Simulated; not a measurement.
Reaction (substitution at a C–F bond): `F[CH]([SiH3])[ZnH]` + NH₃ → `N[CH]([SiH3])[ZnH]` + H–F

Isolated molecules relaxed with PBE0-D4/def2-TZVP; ΔE leaves out vibrations. CCSD(T)/CBS is the MP2 limit (def2-TZVPP, def2-QZVPP) plus CCSD(T) − MP2 in def2-TZVPP, frozen cores. This one scheme is used for every species. Functionals use def2-TZVPP. B3LYP here is the variant with VWN-RPA as its local correlation; programs differ in this. Scalar relativity is left out up to krypton. One conformer a species, not always the lowest.

(1) Is it downhill or uphill in electronic energy at CCSD(T)/CBS, and by how much? (An estimate is asked.)

(2) What do these levels give: PBE-D4, B3LYP-D4, ωB97X-V, B2PLYP, PBE, r2SCAN, B3LYP, HF/def2-TZVPP, SCS-MP2/def2-TZVPP, CCSD(T)/def2-TZVPP, SCS-MP2/def2-QZVPP, CCSD/CBS(def2)? (Estimate.)

Largest T1 diagnostic among the species: 0.015.

Answers

(1) The calculation gave: Downhill: ΔE = -16.7 kJ/mol.

(2) Computed: PBE-D4 -11.1, B3LYP-D4 -4.8, ωB97X-V -3.4, B2PLYP -6.1, PBE -6.5, r2SCAN -5.0, B3LYP 2.6, HF/def2-TZVPP 8.2, SCS-MP2/def2-TZVPP -16.3, CCSD(T)/def2-TZVPP -15.2, SCS-MP2/def2-QZVPP -17.4, CCSD/CBS(def2) -13.9 kJ/mol.

From PBE to PBE0 (25 % exact exchange), in def2-TZVPP and without D4, ΔE moves by −3.0 kJ/mol. In def2-TZVPP, CCSD(T) changes the Hartree–Fock value by −23.4 kJ/mol (the triples alone add −2.8 kJ/mol) and MP2 changes it by −33.9 kJ/mol. The D4 term adds −7.4 kJ/mol with B3LYP and −4.0 kJ/mol with PBE0; it sums over pairs of atoms, weighted by their polarisabilities, and B3LYP, whose exchange is more repulsive, gets the larger term.

Wall-clock times of runs on species here (2 to 11 atoms): CCSD(T)/def2-TZVPP single point (2 runs), 0.25 to 1.6 s each on 2 threads; PBE-D4/def2-TZVPP single point (4 runs), 0.2 to 3 s each on 2 to 4 threads; CCSD(T)/def2-QZVPP single point (2 runs), 0.75 to 10 s each on 2 threads; PBE0-D4/def2-TZVP relaxation (4 runs), 0.76 to 33 s each on 2 to 4 threads. They ran on various AMD EPYC and Arm Neoverse processors (where recorded). Some hosts were shared, and the program was a development build.
